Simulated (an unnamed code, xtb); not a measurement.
One start, two levels: Ga(Me)2(NH2), start shape: T-shaped, trans C/N.

```xyz
12

Ga     0.1031    -0.4353     0.6850
C     -0.0042     1.0611    -0.6886
H     -1.0365     1.3958    -0.8172
H      0.3723     0.7360    -1.6607
H      0.5849     1.9203    -0.3604
C     -0.5253    -1.7674    -0.7172
H      0.1217    -1.7354    -1.5970
H     -1.5427    -1.5356    -1.0407
H     -0.5083    -2.7879    -0.3266
N      0.6679     0.7619     1.9451
H      0.1929     1.6250     2.1799
H      1.5743     0.7615     2.3986
```
Charge 0, spin multiplicity 1.

With GFN2-xTB (xtb) the first stationary point (probably a shallow saddle point (28i cm⁻¹; another run reaches a lower structure with the same bonds); C1, trigonal planar) lies 35.4 kcal/mol below the start; after following the imaginary mode down by a further 0.00 kcal/mol, the intended bonds are there, in a shape that is trigonal planar; point group C1.

What does PBE0/def2-TZVP, restricted (unnamed code) give from the same start?

The same connectivity: the first stationary point (minimum) lies 52.4 kcal/mol below the start; the intended bonds are there, in a shape that is trigonal planar; point group C2v.
Distances (Å): Ga1–C2 1.968, Ga1–C6 1.968, Ga1–N10 1.825, C2–H3 1.093, C2–H4 1.093, C2–H5 1.091, C6–H7 1.093, C6–H8 1.093, C6–H9 1.091, N10–H11 1.006, N10–H12 1.006; angles (°): C2–Ga1–C6 126.1, C2–Ga1–N10 117.0, C6–Ga1–N10 117.0, Ga1–C2–H3 110.6, Ga1–C2–H4 110.6, Ga1–C2–H5 111.8, H3–C2–H4 107.1, H3–C2–H5 108.3, H4–C2–H5 108.3, Ga1–C6–H7 110.6, Ga1–C6–H8 110.7, Ga1–C6–H9 111.8, H7–C6–H8 107.1, H7–C6–H9 108.3 (the first ones only).  Bonds are judged by distance (1.2 times the sum of covalent radii, 1.32 for bridging hydrogen, 1.5 where pieces are held stiffly; atoms across a flat four-ring of two O, N, S or halogen bridges, and doubly bridged s-block atoms, are not joined).
